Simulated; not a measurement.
The numbers below are computed, except where a source is named.
Problem. These are the eigenvalues of the occupied orbitals of an atom or ion with whole-number occupations (Ry). Level of theory: scalar-relativistic Kohn-Sham, PBE, spin-polarised, spherical densities, finite nucleus; Fermi nuclear charge, rms radius of each element as measured or else 0.836 A^(1/3) + 0.57 fm (a radial shooting solver on a logarithmic mesh with Libxc functionals).

1s down: -7530.817
1s up: -7530.815
2s up: -1446.566
2s down: -1446.545
2p up: -1236.440
2p down: -1236.422
3s up: -419.3962
3s down: -418.8188
3p up: -360.0587
3p down: -359.4583
3d up: -304.2112
3d down: -303.7508
4s up: -159.4142
4s down: -158.5727
4p up: -139.1515
4p down: -138.3629
4d up: -117.6212
4d down: -116.8390
4f up: -95.16951
4f down: -94.27306

Which element is it, and in what charge state? The configuration may be excited. Open shells, if any, are filled with parallel spins first.

Solution. Z = 87, francium, charge +33: Fr33+ in [Kr] 4d10 4f8. The list shows which subshells hold electrons but not how many an open one holds; the 1s level, -3765.4 hartree, gives Z - s = 86.8 by -(Z - s)^2/2, which with screening and relativity narrows Z to a few neighbours, and the depths of the outer levels then fix element, charge and occupations together.

Cost: the calculation behind this took 0.22 s (wall time) on one thread (processor not recorded).
